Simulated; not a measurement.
Md+, 100 electrons, occupied as [Rn] 5f14 (not the ground configuration).

Method: scalar-relativistic Kohn-Sham, PBE, spin-polarised, spherical densities, finite nucleus; Fermi nuclear charge, rms radius 5.89 fm (estimated from 0.836 A^(1/3) + 0.57 fm); computed with a radial shooting solver on a logarithmic mesh with Libxc functionals.

Energy parts (Ry):
| part | energy |
|---|---|
| total | -71216.3768 |
| kinetic | 87498.5525 |
| electron-nucleus | -183755.3982 |
| Hartree | 26162.7023 |
| exchange-correlation | -1122.2334 |

Orbitals (lengths in bohr, moments of r in powers of bohr; r(max) is where P^2 peaks; r(90%) holds 90 % of the orbital's charge):
orbital  occ.  eigenvalue (Ry)  r(90%)       <r^4>    r(max)
1s          2        -10746.28  0.0221   1.171e-07  0.006776
2s          2        -2085.170  0.0777  0.00001525   0.04154
2p          6        -1668.256  0.0779  0.00001547   0.03660
3s          2        -541.5809   0.189   0.0005362    0.1184
3p          6        -428.2459   0.202   0.0006937    0.1237
3d         10        -343.7310   0.190   0.0005439    0.1016
4s          2        -145.0454   0.393     0.01034    0.2627
4p          6        -108.1708   0.433     0.01517    0.2854
4d         10        -75.96094   0.457     0.01859    0.2879
4f         14        -43.59499   0.459     0.01866    0.2458
5s          2        -33.37924   0.783      0.1667    0.5332
5p          6        -21.52517   0.898      0.2862    0.5983
5d         10        -10.45973    1.06      0.5535    0.6662
6s          2         -4.67310    1.77       4.330     1.122
6p          6         -2.06314    2.37       13.93     1.388
7s          0         -0.59836    5.34       347.4     3.126
5f         14         -0.51284    1.89       8.605    0.8079
6d          0         -0.31064    5.89       513.0     2.537

The highest occupied level is 5f at -6.978 eV. The configuration is held as typed, so some empty levels lie below it. The electron density at the nucleus is 1.496e+07 e/bohr^3 (large components only).

Time and hardware: the run behind this needed 0.36 s of wall time on one thread (processor not recorded).
